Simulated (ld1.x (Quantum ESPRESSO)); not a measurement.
**polonium, TM: configuration errors across variants**

- Element: polonium
- Generator: ld1.x (Quantum ESPRESSO) 7.5
- Type: norm-conserving Troullier–Martins (Kleinman–Bylander form)
- Functional: LDA (PZ)
- Relativity: scalar-relativistic
- Frozen core: [Xe] 4f14 5d10
- Valence charge: 6
- Reference configuration: 6s2 6p4
- Partial waves: 6s (bound): rc 1.90 bohr; 6p (bound): rc 2.05 bohr
- Local potential: the p channel
- Core correction: none

All-electron excitation energies from the reference (eV): (1) 6s2 6p3 9.433; (2) 6s2 6p2 26.717; (3) 6s2 6p1 52.592; (4) 6s2 6p3.5 3.790; (5) 6s1 6p5 11.562; (6) 6s2 6p4.3 -1.441; (7) 6s0 6p6 23.473; (8) 6s2 6p4 spin -0.442; (9) 6s2 6p3 spin 8.223.

Spin tests fill each open shell by Hund’s rule, majority spin first.

Errors AE − PS in meV (a dash: test not solved or not reliable):

| change | (1) | (2) | (3) | (4) | (5) | (6) | (7) | (8) | (9) | bound ghosts |
| --- | --- | --- | --- | --- | --- | --- | --- | --- | --- | --- |
| base | +1.1 | +19 | +76 | -0.5 | +12 | +1.0 | +61 | +86 | +278 | none |
| core correction a·sin(br)/r model core inside 0.82 bohr | -8.9 | -47 | -154 | -2.4 | -23 | +0.6 | -90 | -0.5 | -15 | none |
| core correction a·sin(br)/r model core inside 0.94 bohr | -8.9 | -47 | -154 | -2.4 | -23 | +0.6 | -90 | -0.5 | -15 | none |
| core correction a·sin(br)/r model core inside 1.18 bohr | -8.9 | -47 | -154 | -2.4 | -23 | +0.6 | -90 | -0.5 | -15 | none |
| core correction a·sin(br)/r model core inside 1.38 bohr | -8.9 | -47 | -154 | -2.4 | -23 | +0.6 | -89 | -0.2 | -14 | none |
| core correction a·sin(br)/r model core inside 1.50 bohr | -8.9 | -47 | -154 | -2.4 | -23 | +0.6 | -87 | +0.1 | -13 | none |
| core correction a·sin(br)/r model core inside 1.70 bohr | -8.9 | -46 | -152 | -2.4 | -21 | +0.6 | -79 | +2.1 | -6.8 | none |
| core correction a·sin(br)/r model core inside 1.92 bohr | -8.7 | -45 | -146 | -2.3 | -16 | +0.6 | -61 | +8.0 | +12 | none |
| core correction a·sin(br)/r model core inside 2.10 bohr | -8.4 | -42 | -134 | -2.3 | -12 | +0.6 | -42 | +16 | +39 | none |

Give the same row for: core correction a·sin(br)/r model core inside 2.32 bohr.

-7.6, -36, -108, -2.1, -5.3, +0.6, -14, +31, +85; bound ghosts: none.

Timing: 10 timed runs behind this needed 1.9 s of wall time each, on one thread (processor not recorded).
